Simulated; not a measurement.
Coulomb parameter of the 5f shell of the fermium ion Fm2+ in the model configuration [Rn] 5f10.5 6d1.5, as a second difference U = [E(n + 1) + E(n - 1) - 2 E(n)] / (1)^2 with all orbitals relaxed. "Bare": the charge of the atom changes with n. "Screened": the 6d shell takes up the change at fixed total charge, which measures U(5f,5f) + U(6d,6d) - 2 U(5f,6d). Calculated with a radial shooting solver on a logarithmic mesh with Libxc functionals: scalar-relativistic Kohn-Sham, PBEsol, spin-unpolarised, spherical densities, finite nucleus; Fermi nuclear charge, rms radius 5.89 fm (estimated from 0.836 A^(1/3) + 0.57 fm).

case             configuration  E - E(n) (eV)
start        [Rn] 5f10.5 6d1.5          0.000
bare +1      [Rn] 5f11.5 6d1.5        -19.722
bare -1       [Rn] 5f9.5 6d1.5         34.354
screened +1  [Rn] 5f11.5 6d0.5         -9.822
screened -1   [Rn] 5f9.5 6d2.5         13.060

U(bare) = 14.632 eV, U(screened by 6d) = 3.237 eV, against the Slater integral F0(5f,5f) = 23.544 eV with frozen orbitals.

Cost: 5 timed runs behind this needed 0.24 to 0.26 s of wall time each (median 0.24 s), on one thread of Arm Neoverse N1. The hosts were shared with other jobs.
